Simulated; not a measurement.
Question: All-electron atom: the rutherfordium ion Rf3+ in [Rn] 5f14 7s1 (the NIST ground configuration). Method: Dirac Kohn-Sham, PBE, spin-unpolarised, spherical densities, finite nucleus; Fermi nuclear charge, rms radius 5.95 fm (estimated from 0.836 A^(1/3) + 0.57 fm); computed with a radial shooting solver on a logarithmic mesh with Libxc functionals. Some entries of the table are withheld. Estimate them.

orbital,occ.,eigenvalue (hartree),r(max) (bohr)
1s1/2,2,-5775.134,0.006357
2s1/2,2,-1133.836,0.03978
2p1/2,2,-1100.418,0.02712
2p3/2,4,-836.1318,0.03777
3s1/2,2,-297.7523,0.1133
3p1/2,2,-281.8933,0.1039
3p3/2,4,-219.0870,0.1247
3d3/2,4,-194.2087,0.09487
3d5/2,6,-182.5415,0.1002
4s1/2,2,-81.86760,0.2510
4p1/2,2,-74.33996,0.2457
4p3/2,4,-56.99359,0.2845
4d3/2,4,-45.17624,(1)
4d5/2,6,-42.17467,(2)
4f5/2,6,(3),0.2329
4f7/2,8,(4),0.2374
5s1/2,2,-20.16035,0.5066
5p1/2,2,-16.96005,0.5146
5p3/2,4,-12.31435,0.5905
5d3/2,4,-7.64163,0.6197
5d5/2,6,-6.96331,0.6428
6s1/2,2,-3.85616,1.049
6p1/2,2,-2.85414,(5)
6p3/2,4,-2.08435,(6)
5f5/2,6,-1.73282,0.7353
5f7/2,8,-1.62245,0.7509
7s1/2,1,-1.02651,2.474

Answer: 
(1) 4d3/2 r(max) (bohr): 0.2708
(2) 4d5/2 r(max) (bohr): 0.2813
(3) 4f5/2 eigenvalue (hartree): -26.60722
(4) 4f7/2 eigenvalue (hartree): -25.75438
(5) 6p1/2 r(max) (bohr): 1.125
(6) 6p3/2 r(max) (bohr): 1.336

Cost: the calculation behind this took 0.26 s on one thread (processor not recorded).
